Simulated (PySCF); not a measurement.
Can point charges reproduce the dipole moment of GaMe2(S2COMe) (`COC1[S][Ga]([CH3])([CH3])<-[S]=1`)?

Coordinates (PBE0-D3(BJ)/def2-SVP, Å) and charges (e) from the PBE0/pcSseg-1 (pcSseg-2 on Ga) density (PySCF):

```csv
atom,x,y,z,Mulliken,IAO,Hirshfeld,ESP-fitted
Ga1,1.202,0.332,0.636,+0.2545,+0.6891,+0.3750,+0.9387
C2,1.158,0.318,2.600,-0.5096,-0.7257,-0.2547,-0.8582
H3,0.125,0.406,2.965,+0.1477,+0.1533,+0.0285,+0.1680
H4,1.744,1.156,3.007,+0.1408,+0.1497,+0.0319,+0.1867
H5,1.588,-0.618,2.990,+0.1407,+0.1495,+0.0314,+0.1836
C6,2.723,0.265,-0.606,-0.5058,-0.7249,-0.2552,-0.8829
H7,2.371,0.255,-1.647,+0.1470,+0.1529,+0.0277,+0.1761
H8,3.327,-0.640,-0.434,+0.1401,+0.1489,+0.0312,+0.1900
H9,3.378,1.140,-0.468,+0.1407,+0.1497,+0.0318,+0.1914
S10,-0.499,1.805,-0.238,-0.0399,-0.0739,-0.1060,-0.2570
C11,-1.254,0.330,-0.619,+0.0752,+0.0357,+0.0888,+0.1246
O12,-2.408,0.407,-1.240,-0.3945,-0.2574,-0.0714,-0.1496
C13,-3.100,-0.780,-1.597,-0.0583,-0.2148,-0.0258,-0.0089
S14,-0.537,-1.161,-0.212,-0.1076,-0.1203,-0.0959,-0.2676
H15,-4.017,-0.452,-2.100,+0.1476,+0.1727,+0.0650,+0.0945
H16,-2.487,-1.393,-2.275,+0.1408,+0.1578,+0.0487,+0.0863
H17,-3.343,-1.369,-0.701,+0.1407,+0.1577,+0.0489,+0.0842
```

Q: Form Σ q r in debye for every column and set it beside the full dipole.

A: The full density gives (-1.45, -1.55, -0.77) D, 2.26 D in size; dipole vectors point from the negative to the positive end.

```csv
scheme,μx,μy,μz,size (D),share of the full size (%),angle to the full dipole (°)
Mulliken,-0.88,-2.21,-0.50,2.43,108,22
IAO,-1.81,-1.77,-0.93,2.70,119,2
Hirshfeld,-2.18,-0.94,-1.10,2.62,116,22
ESP-fitted,-1.48,-1.57,-0.80,2.30,102,0
```

Q: Which set comes closest?

A: Length of the difference vector: ESP-fitted 0.04 D, IAO 0.45 D, Mulliken 0.91 D, Hirshfeld 1.01 D. Closest: ESP-fitted. ESP charges are fitted to the potential around the molecule, whose slowest-falling term is the dipole's. The schemes that divide the density aren't constrained to reproduce the dipole.

Q: What is left for the Hirshfeld atoms' own dipoles?

A: The shares of the density sum to the whole, so what Σ q r misses lies in dipoles about the nuclei. The atomic dipoles sum to (-1.45, -1.55, -0.77) − (-2.18, -0.94, -1.10) = (0.73, -0.61, 0.33) D, 1.01 D in size.

Q: With the origin at the mean of the coordinates, (-0.002, 0.000, 0.004) Å, which are the largest single terms, by size, of the Hirshfeld dipole along the direction of the full one?

A: C2 +2.26, Ga1 -2.19, C6 +2.11, H15 +1.13, H17 +0.78 D; all 17 atoms together +2.42 D. The single terms depend on the origin, their sum doesn't.

Q: Give the size of the full dipole in other units.

A: 2.26 D = 0.889 au = 0.470 e·Å = 7.54 × 10⁻³⁰ C·m.

Geometry: PBE0-D3(BJ)/def2-SVP, one conformer, isolated molecule. The calculation is non-relativistic, for gallium too.

Timing: the PBE0/pcSseg-1 Ga:pcSseg-2 NMR shielding run behind this (17 atoms in its input) took 2 min of wall time on one thread of Arm Neoverse N1, with a peak memory of 1.3 GiB. The host was shared with other jobs, which can slow a run.
